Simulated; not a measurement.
Two members of one family (Series Mo(O)2X2), computed with an electronic-structure code in the gas phase; def2 core potentials for Mo, no spin–orbit coupling. Binding counts from free atoms in the multiplicity of their measured ground term, without zero-point energy. Names give formal oxidation states. A dash marks a value that wasn't run or was left out as unsound. The structures are stationary points that may keep the symmetry of their start. Remarks come from the PBE and PBE0 runs and from stability tests at other levels; not every state was tested. HOMO above LUMO (over both spins in singlets and doublets, within one spin in higher multiplets; at PBE or PBE0), or a gap under 0.15 eV within one spin, warns that the state may not be the lowest or that an electron is smeared out.

First: MoO2(CH2SiH3)2 (singlet, charge 0, PBE-D4/def2-SVP geometry).

```xyz
17

Mo    0.471    0.015    0.145
O     1.674    0.610   -0.895
O     1.155   -0.474    1.621
C    -0.430   -1.650   -0.758
Si    0.668   -3.159   -1.108
H    -1.258   -1.955   -0.076
H    -0.864   -1.285   -1.718
H     1.799   -2.767   -2.016
H     1.216   -3.697    0.182
H    -0.140   -4.241   -1.779
C    -0.906    1.551    0.520
Si   -0.216    3.208    1.141
H    -1.435    1.724   -0.446
H    -1.631    1.151    1.266
H     0.591    2.993    2.390
H     0.651    3.819    0.077
H    -1.346    4.156    1.453
```

```json
{"level": "PBE-D4/def2-SVP", "HOMO (eV)": "-7.17", "LUMO (eV)": "-3.56", "gap (eV)": "3.61", "vertical IE (eV)": "–", "vertical triplet (eV)": "–", "binding per atom (eV)": "3.85"}
{"level": "PBE-D4/def2-TZVP", "HOMO (eV)": "-7.19", "LUMO (eV)": "-3.61", "gap (eV)": "3.59", "vertical IE (eV)": "9.55", "vertical triplet (eV)": "3.51", "binding per atom (eV)": "3.83"}
{"level": "r2SCAN-D4/def2-TZVP", "HOMO (eV)": "-7.49", "LUMO (eV)": "-3.54", "gap (eV)": "3.95", "vertical IE (eV)": "–", "vertical triplet (eV)": "3.57", "binding per atom (eV)": "3.75"}
{"level": "PBE0-D4/def2-SVP", "HOMO (eV)": "-8.52", "LUMO (eV)": "-2.86", "gap (eV)": "5.66", "vertical IE (eV)": "–", "vertical triplet (eV)": "–", "binding per atom (eV)": "3.69"}
{"level": "PBE0-D4/def2-TZVP", "HOMO (eV)": "-8.49", "LUMO (eV)": "-2.85", "gap (eV)": "5.64", "vertical IE (eV)": "10.09", "vertical triplet (eV)": "3.58", "binding per atom (eV)": "3.68"}
```

Metal–donor distances: 2 × O 1.70 Å, 2 × C 2.10 Å. Remarks: gap within one spin near zero at PBE or PBE0 (triplet).

Second: MoO2(NMe2)2 (singlet, charge 0, PBE-D4/def2-SVP geometry).

```xyz
21

Mo   -0.0677   -0.4647   -1.2472
O    -0.3921   -2.1174   -1.5702
O     0.1676    0.5658   -2.5985
N     1.5533   -0.3840   -0.1622
C     2.4213    0.7806   -0.1239
C     1.9431   -1.4476    0.7498
H     2.3880    1.2865    0.8698
H     2.1252    1.5154   -0.8972
H     3.4810    0.4884   -0.3139
H     1.2979   -2.3364    0.6128
H     2.9990   -1.7567    0.5666
H     1.8702   -1.1231    1.8143
N    -1.5746    0.2392   -0.2251
C    -1.9140    1.6531   -0.1979
C    -2.3931   -0.5868    0.6458
H    -2.9924    1.8040   -0.4378
H    -1.3155    2.2143   -0.9423
H    -1.7290    2.1004    0.8081
H    -2.1451   -1.6578    0.5158
H    -2.2478   -0.3213    1.7204
H    -3.4751   -0.4519    0.4129
```

Task: Estimate how these quantities change from the first to the second (second minus first).

Result: 
```tsv
level	Δ HOMO (eV)	Δ LUMO (eV)	Δ gap (eV)	Δ vertical IE (eV)	Δ vertical triplet (eV)	Δ binding per atom (eV)
PBE-D4/def2-SVP	1.91	1.21	-0.70	–	–	0.46
PBE-D4/def2-TZVP	1.85	1.15	-0.70	-1.72	-0.33	0.44
r2SCAN-D4/def2-TZVP	1.91	1.14	-0.78	–	-0.47	0.37
PBE0-D4/def2-SVP	2.02	1.26	-0.76	–	–	0.44
PBE0-D4/def2-TZVP	1.95	1.19	-0.76	-2.04	-0.57	0.41
```

Metal–donor distances: 2 × O 1.72 Å, 2 × N 1.95 Å. Remarks: spin-contaminated (⟨S²⟩ up to 0.83) (+1 doublet).

Wall-clock times with 17 to 21 atoms in the input: PBE-D4/def2-SVP single point (2 runs), 2.6 to 8.5 s each on 2 to 4 threads, plus one NVIDIA H100 GPU for one of the runs; PBE0-D4/def2-SVP single point (2 runs), 4 to 8.5 s each on 2 to 4 threads, plus one NVIDIA H100 GPU for one of the runs; PBE-D4/def2-TZVP single point (6 runs), 6 to 31 s each on 2 to 4 threads, plus one NVIDIA H100 GPU for 3 of the runs; r2SCAN-D4/def2-TZVP single point (4 runs), 11 s to 2.1 min each on 2 to 4 threads, plus one NVIDIA H100 GPU for 2 of the runs; PBE0-D4/def2-TZVP single point (6 runs), 9 s to 2.3 min each on 2 to 4 threads, plus one NVIDIA H100 GPU for 3 of the runs; PBE-D4/def2-SVP relaxation (2 runs), 22 to 40 s each on 2 to 4 threads, plus one NVIDIA H100 GPU for one of the runs. They ran on 2 to 4 threads of AMD EPYC 7R13 or Arm Neoverse V2, plus one NVIDIA H100 GPU for 11 of the runs. Launch command of the longest: `dft run in.yaml --threads 4 --pin off --events-out ev --progress --plain --max-ram 4787MiB`. Each time covers all that its run computed. The hosts and some GPUs were shared with other jobs. The program was a development build.
